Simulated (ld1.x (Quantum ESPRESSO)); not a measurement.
# Pa (Z = 91): PAW pseudisation with LDA (PZ), fully relativistic reference atom.

Input for ld1.x (Quantum ESPRESSO) 7.5:

```
&input
   title='Pa', zed=91., rel=2, dft='PZ', iswitch=3,
   config='[Rn] 5f3 6d0 7s2 7p0', rel_dist='average',
   nld=7, rlderiv=4.85, eminld=-5.0, emaxld=5.0, deld=0.02
 /
 &inputp
   pseudotype=3, lpaw=.true., tm=.true., lloc=-2, rcloc=1.05,
   nlcc=.true., new_core_ps=.true., rcore=1.10,
   which_augfun='BESSEL', rmatch_augfun=1.25,
   file_pseudopw='Pa.UPF', file_wfcaegen='ae.wfc', file_wfcncgen='nc.wfc', file_beta='beta', file_chi='chi', file_wfcusgen='us.wfc'
 /
8
6S  1  0   2.00   0.00  1.95  2.10  0.0
7S  2  0   2.00   0.00  1.95  2.10  0.0
6P  2  1   6.00   0.00  2.45  2.80  0.0
7P  3  1   0.00   0.00  2.45  2.80  0.0
6D  3  2   0.00   0.00  3.35  4.45  0.0
6D  3  2   0.00   1.40  3.35  4.45  0.0
5F  4  3   3.00   0.00  1.15  1.20  0.0
5F  4  3   0.00   3.05  1.15  1.20  0.0
 &test
   configts(1)='5f3 6s2 6p6 6d0 7s2 7p0'
 /
```

Command:

```bash
ld1.x < Pa.in > Pa.out
```

Resulting log (shortened: banner, matrices, multipoles, cross overlaps and the repeated all-electron block are left out):

```
[... start of the log left out ...]

     Wfc 6D LC norm =  0.99994802 SC norm =  0.00005197 missing  0.00000001
     Speed at rcutus      0.202 a.u.,  v/c =  0.001471,  (v/c)^2 =  0.00000216

     Wfc 6D LC norm =  0.99995513 SC norm =  0.00004379 missing  0.00000107
     Speed at rcutus      0.222 a.u.,  v/c =  0.001623,  (v/c)^2 =  0.00000263

     Wfc 5F LC norm =  0.99976761 SC norm =  0.00023239 missing  0.00000000
     Speed at rcutus      2.468 a.u.,  v/c =  0.018008,  (v/c)^2 =  0.00032427

     Wfc 5F LC norm =  0.99978781 SC norm =  0.00021191 missing  0.00000028
     Speed at rcutus      2.391 a.u.,  v/c =  0.017449,  (v/c)^2 =  0.00030446
      Wfc-us  6S rcutus= 2.094  Estimated cut-off energy=    12.16 Ry
      Wfc-us  7S rcutus= 2.094  Estimated cut-off energy=    22.78 Ry
      Wfc-us  6P rcutus= 2.827  Estimated cut-off energy=    10.87 Ry
      Wfc-us  6P rcutus= 2.827  Estimated cut-off energy=    10.55 Ry
      Wfc-us  7P rcutus= 2.827  Estimated cut-off energy=    20.17 Ry
      Wfc-us  7P rcutus= 2.827  Estimated cut-off energy=    18.80 Ry
      Wfc-us  6D rcutus= 4.433  Estimated cut-off energy=     5.93 Ry
      Wfc-us  6D rcutus= 4.433  Estimated cut-off energy=     5.89 Ry
      Wfc-us  6D rcutus= 4.433  Estimated cut-off energy=     6.27 Ry
      Wfc-us  6D rcutus= 4.433  Estimated cut-off energy=     6.13 Ry
      Wfc-us  5F rcutus= 1.208  Estimated cut-off energy=   104.83 Ry
      Wfc-us  5F rcutus= 1.208  Estimated cut-off energy=   104.64 Ry
      Wfc-us  5F rcutus= 1.208  Estimated cut-off energy=   113.83 Ry
      Wfc-us  5F rcutus= 1.208  Estimated cut-off energy=   113.08 Ry

     Required augmentation: BESSEL   radius:    1.250000
     Suggested rho cutoff for augmentation:  98.25 Ry

 %%%%%%%%%%%%%%%%%%%%%%%%%%%%%%%%%%%%%%%%%%%%%%%%%%%%%%%%%%%%%%%%%%%%%%%%%%%%%%
     Error in routine new_paw_hamiltonian (1):
     negative rho
 %%%%%%%%%%%%%%%%%%%%%%%%%%%%%%%%%%%%%%%%%%%%%%%%%%%%%%%%%%%%%%%%%%%%%%%%%%%%%%

     stopping ...
```

The run stopped because the spherical valence density built from the smooth waves and the augmentation charge turned negative at some radius.

The run took about 0.32 s on one core of a shared server CPU.
